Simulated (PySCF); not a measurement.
Computed shifts of a molecule C2H4BFO2, PBE/pcSseg-1 (PySCF), GIAO, gas phase, equivalent atoms averaged, in ppm (number of nuclei): ¹³C: 80.3 (1), 69.6 (1). ¹⁹F: -103.1 (1). ¹H: 4.77 (1), 4.60 (1), 4.26 (1), 0.71 (1). References: ¹⁷O against H2O (σ = 334.3 ppm); ¹³C against TMS (σ = 182.0 ppm); ¹¹B against BF3 (σ = 83.9 ppm); ¹⁹F against CFCl3 (σ = 133.6 ppm); ¹H against TMS (σ = 31.49 ppm), references at their B3LYP-D3(BJ)/def2-TZVP geometries, non-relativistic. Geometry optimised at PBE0-D3(BJ)/def2-SVP. Other conformers were not sampled.

**Question.** Identify the compound among the candidates.
A) O=CB(O)CF
B) C=C(F)B(O)O
C) CB(F)OC=O
D) O[C@@H]1COB1F

**Answer.** D, O[C@@H]1COB1F
